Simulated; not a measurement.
Consider the cleavage of the Si–Si bond: `O[SiH](F)[SiH2][SiH3]` + `C[O][Zn][OH]` → `C[O][Zn][O][SiH3]` + `O[SiH](F)[SiH3]`.

Calculated with an electronic-structure code (gas phase, PBE0-D4/def2-TZVP geometries, no zero-point term in ΔE). CBS: MP2 limit from def2 TZ/QZ plus the TZ coupled-cluster correction, frozen cores. Functionals use def2-TZVPP. Scalar relativity is left out up to krypton. Each species was taken in one conformer, which may not be the lowest.

`O[SiH](F)[SiH2][SiH3]`:

```xyz
12

O    -0.820   -0.278    2.915
Si   -0.954   -0.531    1.304
F    -0.632   -2.064    0.958
Si    0.537    0.762    0.036
Si    0.542    0.078   -2.201
H     0.055   -0.260    3.305
H    -2.382   -0.301    0.990
H     0.139    2.194    0.140
H     1.906    0.621    0.612
H     1.425    0.953   -3.018
H    -0.840    0.151   -2.746
H     1.024   -1.324   -2.295
```

`C[O][Zn][OH]`:

Cartesian coordinates in Å:
```
C 0.653 1.400 -0.144
O -0.551 0.739 0.136
Zn -0.805 -1.004 0.065
O -1.224 -2.713 -0.085
H 0.491 2.478 -0.028
H 1.005 1.230 -1.171
H 1.464 1.116 0.540
H -1.032 -3.246 0.688
```

`C[O][Zn][O][SiH3]`:

Cartesian coordinates in Å:
```
C 2.680 -0.998 0.380
O 1.913 0.033 0.940
Zn 0.199 0.312 0.655
O -1.505 0.710 0.528
Si -2.711 0.901 -0.541
H 2.725 -0.947 -0.716
H 2.318 -1.997 0.656
H 3.705 -0.905 0.755
H -3.840 1.616 0.112
H -3.208 -0.415 -1.038
H -2.275 1.691 -1.730
```

`O[SiH](F)[SiH3]`:

```xyz
9

O     0.653    0.286   -1.776
Si   -0.474   -0.247   -0.717
F    -0.685   -1.827   -0.883
Si    0.342    0.203    1.429
H     0.433    0.322   -2.708
H    -1.801    0.354   -1.021
H    -0.608   -0.326    2.444
H     0.471    1.673    1.612
H     1.670   -0.437    1.619
```

```tsv
level	ΔE (kJ/mol)
PBE-D4	-67.5
B97M-V	-92.7
r2SCAN0-D4	-95.8
PBE-QIDH	-97.1
r2SCAN0	-96.7
BHLYP	-116.1
CCSD(T)/def2-TZVPP	-101.5
MP2/def2-QZVPP	-106.3
```

Q: What does CCSD(T)/CBS give? (An estimate is asked.)

A: The calculation gave: -99.3 kJ/mol. The listed levels differ from it by 31.8, 6.6, 3.5, 2.2, 2.6, -16.8, -2.2, -7.0 kJ/mol.

Largest T1 diagnostic among the species: 0.017.

From r2SCAN to r2SCAN0 (25 % exact exchange), in def2-TZVPP and without D4, ΔE moves by −6.6 kJ/mol. In def2-TZVPP, CCSD(T) changes the Hartree–Fock value by +35.5 kJ/mol (the triples alone add +5.2 kJ/mol) and MP2 by +30.1 kJ/mol. The D4 term adds +3.8 kJ/mol with B3LYP and +2.3 kJ/mol with PBE0; it sums over pairs of atoms, weighted by their polarisabilities, and B3LYP, whose exchange is more repulsive, gets the larger term.

B3LYP here is the variant with VWN-RPA as its local correlation; programs differ in this.

Wall times of runs on species here (8 to 12 atoms): PBE0-D4/def2-TZVPP single point (4 runs), 2.1 to 4.4 s each on 2 to 4 threads, plus one NVIDIA H100 GPU for one of the runs; r2SCAN0-D4/def2-TZVPP single point (4 runs), 2.5 to 8 s each on 2 to 4 threads, plus one NVIDIA H100 GPU for one of the runs; PBE0-D4/def2-TZVP relaxation (4 runs), 19 s to 7.6 min each on 2 to 4 threads, plus one NVIDIA H100 GPU for one of the runs; CCSD(T)/def2-TZVPP single point (2 runs), 2 to 2.3 min each on 2 to 4 threads. They ran on various AMD EPYC, Arm Neoverse and Intel Xeon processors (where recorded). Some hosts and some GPUs were shared, and the program was a development build.
